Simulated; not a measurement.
One change: `C[Si](C)(F)BF` becomes `C[Si](C)(N)F`.

PBE0-D4/def2-TZVP geometries, multiplicity 1. Each molecule was computed in one conformer, which needn't be the lowest.

```csv
property,`C[Si](C)(F)BF`
HOMO–LUMO gap (PBE0/def2-TZVPP) / eV,6.03
HOMO energy (ωB97M-V/def2-TZVPP) / eV,-9.86
size of the dipole moment (B3LYP/def2-TZVPP) / D,1.26
size of the dipole moment (ωB97M-V/def2-TZVPP) / D,1.26
LUMO energy (PBE/def2-TZVPP) / eV,-2.63
LUMO energy (PBE0/def2-TZVPP) / eV,-1.66
```

Task: What does the change do to each property? (Estimate.)

Result: the program gave:
```csv
property,`C[Si](C)(N)F`,shift
HOMO–LUMO gap (PBE0/def2-TZVPP) / eV,8.54,2.51
HOMO energy (ωB97M-V/def2-TZVPP) / eV,-10.17,-0.31
size of the dipole moment (B3LYP/def2-TZVPP) / D,1.57,0.31
size of the dipole moment (ωB97M-V/def2-TZVPP) / D,1.55,0.29
LUMO energy (PBE/def2-TZVPP) / eV,0.03,2.66
LUMO energy (PBE0/def2-TZVPP) / eV,0.82,2.48
```

Dipoles are sizes alone; their direction can turn.

B3LYP here is the variant with VWN-RPA as its local correlation; programs differ in this.

Positive LUMOs are unbound, so they and the gaps depend on the basis.

Wall times of runs on species here (13 atoms): PBE0-D4/def2-TZVPP single point (2 runs), 2.3 to 2.6 s each on 2 to 4 threads, plus one NVIDIA H100 GPU for one of the runs; PBE0-D4/def2-TZVP vibrational analysis, 2.5 min on 4 threads. They ran on AMD EPYC 7R13 or Intel Xeon at 2.8 GHz. The hosts and some GPUs were shared, and the program was a development build.
